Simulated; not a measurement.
Values are calculated unless marked as measured or tabulated.
All-electron atom: Bk+ in [Rn] 5f9 7s1.

Code: a radial shooting solver on a logarithmic mesh with Libxc functionals. Model: scalar-relativistic Kohn-Sham, PBE, spin-polarised, spherical densities, finite nucleus; open shells are filled with parallel spins first (spin-orbit coupling, left out, can overturn this in heavy ions); Fermi nuclear charge, rms radius 5.82 fm (estimated from 0.836 A^(1/3) + 0.57 fm); hard spherical wall at 4 bohr.

Energy parts (hartree):
total: -32047.5967
kinetic: 38542.9629
electron-nucleus: -81907.1193
Hartree: 11836.6649
exchange-correlation: -520.1051

Orbitals (lengths in bohr, moments of r in powers of bohr; r(max) is where P^2 peaks):
orbital  occ.  eigenvalue (hartree)    r(max)
1s up       1             -4853.101  0.007360
1s down     1             -4853.101  0.007360
2s up       1             -926.3923   0.04444
2s down     1             -926.3912   0.04444
2p up       3             -754.9051   0.03857
2p down     3             -754.9040   0.03857
3s up       1             -237.8829    0.1262
3s down     1             -237.8609    0.1262
3p up       3             -190.8534    0.1303
3p down     3             -190.8301    0.1303
3d up       5             -153.2312    0.1068
3d down     5             -153.2128    0.1068
4s up       1             -62.47517    0.2803
4s down     1             -62.46074    0.2803
4p up       3             -47.13912    0.3021
4p down     3             -47.12704    0.3021
4d up       5             -32.82311    0.3047
4d down     5             -32.80963    0.3047
4f up       7             -18.07453    0.2619
4f down     7             -18.05319    0.2620
5s up       1             -14.22831    0.5746
5s down     1             -14.16017    0.5740
5p up       3              -9.37691    0.6413
5p down     3              -9.28855    0.6403
5d up       5              -4.57491    0.7184
5d down     5              -4.46880    0.7166
6s up       1              -2.12778     1.213
6s down     1              -2.02540     1.217
6p up       3              -1.00807     1.474
6p down     3              -0.92621     1.484
5f up       7              -0.25788    0.9000
5f down     2              -0.15030    0.8982
6d up       0              -0.03299     2.075
7s up       1               0.03253     2.616
6d down     0               0.03281     2.079
7s down     0               0.09957     2.633
7p up       0               0.52714     2.869
7p down     0               0.59245     2.886
6f up       0               0.85728     2.757
6f down     0               0.92214     2.779

The highest occupied level is 7s up at 0.885 eV. The configuration is held as typed, so some empty levels lie below it. Spin moment in Bohr magnetons: 6.

Timing: the calculation behind this took 0.42 s on one thread (processor not recorded).
